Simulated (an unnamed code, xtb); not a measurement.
One start relaxed at several levels (xtb for GFN2-xTB, else the unnamed code in def2-TZVP; correlated levels with the program's default frozen cores; the unnamed code runs restricted): C2H7NSi, drawn as C=[SiH]NC.

```xyz
11

Si     0.4185     1.2212    -0.0946
N      0.8042    -0.3180     0.7387
C      0.0004    -1.5108     0.5222
C     -0.8787     1.3154    -1.1415
H      1.2503     2.4096     0.1452
H      1.6212    -0.3491     1.3882
H      0.4027    -2.3506     1.1268
H      0.0288    -1.7940    -0.5510
H     -1.0493    -1.3177     0.8279
H     -1.1034     2.2486    -1.6394
H     -1.4948     0.4454    -1.3226
```
Charge 0, spin multiplicity 1.

MP2 started from a stationary point reached with PBE/def2-TZVP. The start has about Cs symmetry, which a relaxation tends to keep; saddle points are then followed down their imaginary modes, and whether a run stops on one can hang on numerical noise. Bonds are judged by distance (1.2 times the sum of covalent radii, 1.32 for bridging hydrogen, 1.5 where pieces are held stiffly; atoms across a flat four-ring of two O, N, S or halogen bridges, and doubly bridged s-block atoms, are not joined).

```tsv
level	first stationary point	lowering from it (kcal/mol)	final structure	point group	C–N bonds (Å)	C–Si bonds (Å)	N–Si bonds (Å)	lowest mode (cm⁻¹)	rough cost (core-s, shared machine)
GFN2-xTB	first-order saddle, 311i cm⁻¹	1.1	same bonds	C1	1.439	1.751	1.711	99	-
PBE	first-order saddle, 176i cm⁻¹	0.5	same bonds	C1	1.457	1.708	1.707	52	400
PBE0	first-order saddle, 169i cm⁻¹	0.6	same bonds	Cs	1.446	1.694	1.691	38	600
MP2	first-order saddle, 188i cm⁻¹	0.6	same bonds	C1	1.456	1.701	1.695	54	2000 (from a pre-relaxed start)
```

GFN2-xTB: Another start of this set ends 12.5 kcal/mol lower at this level (C=C[SiH2]N; C1).
PBE: Another start of this set ends 20.7 kcal/mol lower at this level (C=C[SiH2]N; C1).
PBE0: Another start of this set ends 22.3 kcal/mol lower at this level (C=C[SiH2]N; C1).
MP2: Another start of this set ends 24.0 kcal/mol lower at this level (C=C[SiH2]N; C1).
